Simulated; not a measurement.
Input and output for ZrCp*Br3 (C₁₀H₁₅Br₃Zr).

```yaml
crystal:
  periodic: [false, false, false]
  atoms:
    - {symbol: Zr, position_ang: [0.000256, -0.009617, -1.872355]}
    - {symbol: C, position_ang: [-1.524938, -2.239159, 0.499877]}
    - {symbol: C, position_ang: [-0.687470, -1.008669, 0.324286]}
    - {symbol: C, position_ang: [0.749490, -0.963417, 0.312879]}
    - {symbol: C, position_ang: [1.662358, -2.153114, 0.361438]}
    - {symbol: C, position_ang: [1.151754, 0.417088, 0.316034]}
    - {symbol: C, position_ang: [2.554287, 0.931625, 0.445736]}
    - {symbol: C, position_ang: [-0.037016, 1.225552, 0.311240]}
    - {symbol: C, position_ang: [-0.074194, 2.720013, 0.430105]}
    - {symbol: C, position_ang: [-1.173263, 0.344304, 0.306945]}
    - {symbol: C, position_ang: [-2.615171, 0.756086, 0.353742]}
    - {symbol: H, position_ang: [-1.672634, -2.441260, 1.583257]}
    - {symbol: H, position_ang: [-1.049942, -3.132939, 0.053180]}
    - {symbol: H, position_ang: [-2.525072, -2.131862, 0.039049]}
    - {symbol: H, position_ang: [2.652758, -1.927581, -0.077240]}
    - {symbol: H, position_ang: [1.240988, -3.017679, -0.187897]}
    - {symbol: H, position_ang: [1.825033, -2.479083, 1.411681]}
    - {symbol: H, position_ang: [2.690440, 1.902608, -0.068281]}
    - {symbol: H, position_ang: [2.805396, 1.086032, 1.517712]}
    - {symbol: H, position_ang: [3.294125, 0.226542, 0.023073]}
    - {symbol: H, position_ang: [0.781615, 3.199481, -0.083132]}
    - {symbol: H, position_ang: [-0.027693, 3.018626, 1.500006]}
    - {symbol: H, position_ang: [-0.999699, 3.146027, -0.000135]}
    - {symbol: H, position_ang: [-2.770140, 1.757149, -0.091165]}
    - {symbol: H, position_ang: [-2.976842, 0.793783, 1.404240]}
    - {symbol: H, position_ang: [-3.264865, 0.042917, -0.190367]}
    - {symbol: Br, position_ang: [2.321959, -0.161255, -2.870404]}
    - {symbol: Br, position_ang: [-1.063091, 2.054761, -2.881397]}
    - {symbol: Br, position_ang: [-1.268419, -1.956970, -2.872114]}
basis:
  gaussian: {orbitals: def2-SVP}
hamiltonian: {xc: {name: r2SCAN50}}
scf: {lower_state_search: off}
output: {forces: true}
```

```sh
$ dft run in.yaml --threads 2 --pin off --events-out ev --progress --plain --max-ram 32768MiB --backend cuda --devices 0, --max-vram 18GiB
```

Shortened log:

```
Functional definition: r2SCAN50
  name "r2SCAN50"
  cite "Bursch, Neugebauer, Ehlert & Grimme, J. Chem. Phys. 156, 134105 (2022) doi:10.1063/5.0086040"
  cite "Furness, Kaplan, Ning, Perdew & Sun, J. Phys. Chem. Lett. 11, 8208 (2020) doi:10.1021/acs.jpclett.0c02405"
  cite "Furness, Kaplan, Ning, Perdew & Sun, J. Phys. Chem. Lett. 11, 9248 (2020) doi:10.1021/acs.jpclett.0c03077"
  parent r2scan
  parameter a = 0.5
  parameter k0 = 0.174
  parameter k1 = 0.065
  parameter a1 = 4.9479
  exchange = (1 - a)*r2scan_x(k0 = k0, k1 = k1, a1 = a1) + a*exact_x
  correlation = r2scan_c
these checks for a lower state are left out or cut short: stability, starts, cluster_reference, orbital_swaps, neighbouring_geometries, increment
3489 factors; integrals over basis functions are off by at most 1.4e-3 eV
mean field evaluation 1: about -221989.9128 eV, gradient 5.7e1 eV
mean field evaluation 2: about -221986.6576 eV, gradient 7.0e1 eV
mean field evaluation 4: about -221998.7338 eV, gradient 5.1e0 eV
mean field evaluation 8: about -221999.6596 eV, gradient 4.1e-1 eV
mean field evaluation 16: about -221999.6609 eV, gradient 5.6e-4 eV
mean field -221999.66089477 eV, -8158.3370611081 hartree, gradient 4.4e-6 eV, S^2 0.000000; 0 other end points of the search recorded, 0 dependent functions left out
the calculation of the forces begins
reference -221999.66090946 eV, -8158.3370616478 hartree; 96, 96 occupied and 246, 246 virtual orbitals, 3489 factors
Total energy: -221999.66090946 eV, -8158.3370616478 hartree
Atom 0 at     0.000256    -0.009617    -1.872355 Å, force    -0.004846    -0.007302     0.256677 eV/Å
Atom 1 at    -1.524938    -2.239159     0.499877 Å, force    -0.148839    -0.218425     0.039439 eV/Å
Atom 2 at    -0.687470    -1.008669     0.324286 Å, force     0.395338     0.581851    -0.019966 eV/Å
Atom 3 at     0.749490    -0.963417     0.312879 Å, force    -0.440950     0.552569    -0.087991 eV/Å
Atom 4 at     1.662358    -2.153114     0.361438 Å, force     0.154843    -0.217326     0.048750 eV/Å
Atom 5 at     1.151754     0.417088     0.316034 Å, force    -0.667868    -0.216093    -0.040476 eV/Å
Atom 6 at     2.554287     0.931625     0.445736 Å, force     0.246961     0.091822     0.040377 eV/Å
Atom 7 at    -0.037016     1.225552     0.311240 Å, force     0.045772    -0.700654    -0.040606 eV/Å
Atom 8 at    -0.074194     2.720013     0.430105 Å, force    -0.004978     0.264381     0.040768 eV/Å
Atom 9 at    -1.173263     0.344304     0.306945 Å, force     0.674551    -0.209997    -0.081316 eV/Å
Atom 10 at    -2.615171     0.756086     0.353742 Å, force    -0.258731     0.064924     0.046994 eV/Å
Atom 11 at    -1.672634    -2.441260     1.583257 Å, force     0.103666     0.144257    -0.583706 eV/Å
Atom 12 at    -1.049942    -3.132939     0.053180 Å, force    -0.236709     0.513528     0.222212 eV/Å
Atom 13 at    -2.525072    -2.131862     0.039049 Å, force     0.561589    -0.028250     0.229591 eV/Å
Atom 14 at     2.652758    -1.927581    -0.077240 Å, force    -0.552339    -0.090649     0.218167 eV/Å
Atom 15 at     1.240988    -3.017679    -0.187897 Å, force     0.205403     0.488903     0.276359 eV/Å
Atom 16 at     1.825033    -2.479083     1.411681 Å, force    -0.105346     0.208877    -0.559313 eV/Å
Atom 17 at     2.690440     1.902608    -0.068281 Å, force    -0.104814    -0.536988     0.256050 eV/Å
Atom 18 at     2.805396     1.086032     1.517712 Å, force    -0.173276    -0.101219    -0.574823 eV/Å
Atom 19 at     3.294125     0.226542     0.023073 Å, force    -0.435144     0.368019     0.213097 eV/Å
Atom 20 at     0.781615     3.199481    -0.083132 Å, force    -0.462382    -0.292685     0.255767 eV/Å
Atom 21 at    -0.027693     3.018626     1.500006 Å, force    -0.028306    -0.202322    -0.573327 eV/Å
Atom 22 at    -0.999699     3.146027    -0.000135 Å, force     0.500539    -0.268131     0.217125 eV/Å
Atom 23 at    -2.770140     1.757149    -0.091165 Å, force     0.119537    -0.545821     0.221748 eV/Å
Atom 24 at    -2.976842     0.793783     1.404240 Å, force     0.232579    -0.024899    -0.559724 eV/Å
Atom 25 at    -3.264865     0.042917    -0.190367 Å, force     0.379731     0.373446     0.273934 eV/Å
Atom 26 at     2.321959    -0.161255    -2.870404 Å, force    -0.169105     0.012769     0.088796 eV/Å
Atom 27 at    -1.063091     2.054761    -2.881397 Å, force     0.078751    -0.149316     0.090109 eV/Å
Atom 28 at    -1.268419    -1.956970    -2.872114 Å, force     0.094375     0.144731     0.085288 eV/Å
Dipole moment:    -0.001529     0.003930     1.291787 e Å
Checks for a lower state left out: stability, starts, cluster_reference, orbital_swaps, neighbouring_geometries, increment
```

Hardware: 2 threads of AMD EPYC 7R13 on a shared host and a share (18 GiB) of an NVIDIA H100 80GB HBM3. Wall time 14 s, peak host memory 1.3 GiB.

In the def2 sets Zr takes a core potential; there is no spin–orbit coupling.
